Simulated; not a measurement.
Input:

Input:
```yaml
crystal:
  periodic: [false, false, false]
  atoms:
    - {symbol: Se, position_ang: [-0.51498044, 0.46301719, 0.03222098]}
    - {symbol: H, position_ang: [0.54433713, -0.51864112, -0.03676271]}
basis:
  gaussian:
    orbitals: def2-TZVP
hamiltonian:
  xc: b3lyp
  dispersion: d3bj
magnetization: {spin_polarized: true, initial_magnetization: 1}
relax: {f_tol: 0.002, max_steps: 150}
```

Q: What final total energy does it print?

A: -2402.15425 Eh (B3LYP-D3(BJ)/def2-TZVP). The basis has 54 functions.
